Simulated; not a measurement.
Neutral fermium inside a hard spherical wall (all orbitals vanish at R), configuration held at [Rn] 5f12 7s2 and not refilled when levels cross. Method: scalar-relativistic Kohn-Sham, LDA (Slater exchange, VWN5 correlation), spin-unpolarised, spherical densities, finite nucleus; Fermi nuclear charge, rms radius 5.89 fm (estimated from 0.836 A^(1/3) + 0.57 fm); computed with a radial shooting solver on a logarithmic mesh with Libxc functionals. Eigenvalues in eV, with the zero of energy where the potential of the charges vanishes at infinity; a dash marks a level that is unbound or too diffuse for the functional's potential to be trusted. A positive occupied level is held by the wall or, in an anion where self-interaction has pushed it up, behind a barrier. The pressure on the wall is -dE/dV.

R (bohr)  E (hartree)  kinetic (hartree)    e(6s)    e(6p)   e(5f)   e(7s)  e(7p, empty)  e(6d, empty)  pressure (GPa)
free      -34676.1726          42350.849  -60.093  -25.166  -5.175  -4.244        -0.891        -0.684               0
20        -34676.1726          42350.849  -60.093  -25.166  -5.175  -4.244        -0.890        -0.683        < 0.0001
12        -34676.1724          42350.851  -60.076  -25.150  -5.159  -4.231        -0.773        -0.645         0.00288
4         -34675.4158          42354.438  -53.130  -18.642   1.937   8.436        21.811         8.809             143
3.5       -34674.6654          42357.801  -49.430  -15.098   5.968  17.803        35.982        14.364             422
2.5       -34667.9133          42385.863  -29.073    7.620  29.096  80.244        118.72        48.312            6090
2         -34652.0688          42445.237    3.886   49.445  63.404  189.21        250.09        107.20           32900
1.5       -34587.2971          42670.050   117.19   195.71  155.45  516.84        623.47        293.94          272000

Cost: 8 timed runs behind this took 0.15 to 0.19 s of wall time each (median 0.16 s), on one thread of Arm Neoverse V2. The hosts were shared, so the times are rough.
